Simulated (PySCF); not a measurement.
Isomers of C9H7NSi, one conformer each; single-point electronic energies without zero-point terms and without any empirical dispersion term.

Computed with PySCF at PBE0/pcSseg-1, non-relativistic, each on one gas-phase PBE0-D3(BJ)/def2-SVP geometry that isn't relaxed in the solvent. The solvent is an IEF-PCM continuum (cavity from Bondi-type radii × 1.2). Only the electrostatic response of the medium enters.

| isomer | relative energy, gas (kcal/mol) | dipole (D) |
| --- | --- | --- |
| `N#C[Si@H]1C=Cc2ccccc21` | 0.0 | 4.39 |
| `c12[SiH2]C(C#N)=Cc2cccc1` | 5.1 | 5.63 |
| `c1(C#N)ccc2c([SiH2]C=C2)c1` | 8.1 | 4.99 |
| `N#Cc1cccc2c1C=C[SiH2]2` | 8.3 | 4.24 |
| `N#CC1=C2[SiH2]C=CC2=CC=C1` | 8.3 | 4.76 |
| `C(c1ccc2c(c1)C=C[SiH2]2)#N` | 8.7 | 4.51 |

Problem. How do the relative energies look in dichloromethane (ε = 8.93)?

Solution. 
```csv
isomer,"relative energy, solvent (kcal/mol)",E(solvent) − E(gas) (kcal/mol),dipole in solvent (D)
`N#C[Si@H]1C=Cc2ccccc21`,0.0,-6.1,5.40
`c12[SiH2]C(C#N)=Cc2cccc1`,4.4,-6.7,7.28
`c1(C#N)ccc2c([SiH2]C=C2)c1`,8.1,-6.1,6.34
`N#Cc1cccc2c1C=C[SiH2]2`,8.8,-5.5,5.51
`N#CC1=C2[SiH2]C=CC2=CC=C1`,8.8,-5.7,6.18
`C(c1ccc2c(c1)C=C[SiH2]2)#N`,8.9,-5.9,5.64
```

The order is unchanged, ties at the printed digit aside. `c12[SiH2]C(C#N)=Cc2cccc1` gains most from the continuum, and it has the largest gas-phase dipole. The gains span 1.2 kcal/mol, the gas-phase energies 8.7 kcal/mol.

Time and hardware: 12 timed runs behind this (PBE0/pcSseg-1 NMR shielding; inputs of 18 atoms) took 41 to 97 s of wall time each (median 51 s), on one thread of Arm Neoverse N1 or Arm Neoverse V2. The hosts were shared with other jobs, which can slow a run.
